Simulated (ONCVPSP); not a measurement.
polonium: one change to an ONCV potential, before and after

```
Element                 : polonium (Po)
Generator               : ONCVPSP 4.0.1
Type                    : optimised norm-conserving Vanderbilt (ONCV)
Functional              : LDA (Perdew-Wang 92)
Relativity              : scalar-relativistic
Frozen core             : [Xe] 4f14
Valence charge          : 16
Reference configuration : 5d10 6s2 6p3.5 (charge +0.5)
Partial waves           : 6s: rc 1.45 bohr, ncon 3, nbas 7, qcut 4 1/bohr, local; 6p: rc 2.40 bohr, ncon 4, nbas 8, qcut 3.9 1/bohr, 2 projectors, debl 2.5 Ha; 5d: rc 1.45 bohr, ncon 4, nbas 9, qcut 12.1 1/bohr, 2 projectors, debl 0.9 Ha
Local potential         : the s channel
Core correction         : Teter function, fcfact 5, rcfact 1.1
```

In the d channel the program set the typed energies aside and used -1.376, 0.250 Ha.

Change: s: qcut 2.3.

Cutoffs: the cutoffs (Ha) at which the residual kinetic energy of the hardest occupied pseudo-wave falls to 1 and 0.1 mHa per electron; they do not see the model core or the augmentation charge, which bear on the density cutoff. Errors are all-electron minus pseudo energies relative to the spin-unpolarised reference configuration.

Problem. How do hardness, ghosts and transferability respond?

Solution. The potential gets softer (72 Ha and 86 Ha → 49 Ha and 80 Ha); the errors of the 4 common tests hardly move; neither file shows a bound ghost. The waves are optimised to have the least kinetic energy above qcut, so the cutoff follows it (qcut²/2 in Ha).

| quantity | base | changed |
| --- | --- | --- |
| cutoff, loose | 72 Ha | 49 Ha |
| cutoff, tight | 86 Ha | 80 Ha |
| loose cutoff by channel | s 72 Ha, p 6.3 Ha, d 28 Ha | s 49 Ha, p 6.3 Ha, d 28 Ha |
| bound ghosts | none | none |
| GHOST(+) flags under 300 eV | none | none |
| error for 5d10 6s2 6p4, meV [ΔE -3.79 eV] | +1.9 | +1.9 |
| error for 5d10 6s2 6p3, meV [ΔE 5.64 eV] | -2.6 | -2.6 |
| error for 5d10 6s2 6p2, meV [ΔE 22.92 eV] | -9.3 | -9.3 |
| error for 5d9 6s2 6p5, meV [ΔE 25.51 eV] | -189 | -182 |
| s: phases at 1.47 bohr within 0.05 rad from the reference energy up to (Ha; the scan ends near 5) | 0.0 | -0.1 |
| p: phases at 2.43 bohr within 0.05 rad from the reference energy up to (Ha; the scan ends near 5) | 3.0 | 3.0 |
| d: phases at 1.47 bohr within 0.05 rad from the reference energy up to (Ha; the scan ends near 5) | 4.2 | 4.2 |
| rms error of d²Exc/dni dnj with the model core, mHa | 2.60 | 2.58 |

The phases are scanned on a grid, which can step over a narrow ghost, so a range of agreement may be shorter than given.

Run times: of two timed runs behind this, the shorter took 4.2 s of wall time and the longer 4.5 s, on one thread (processor not recorded).
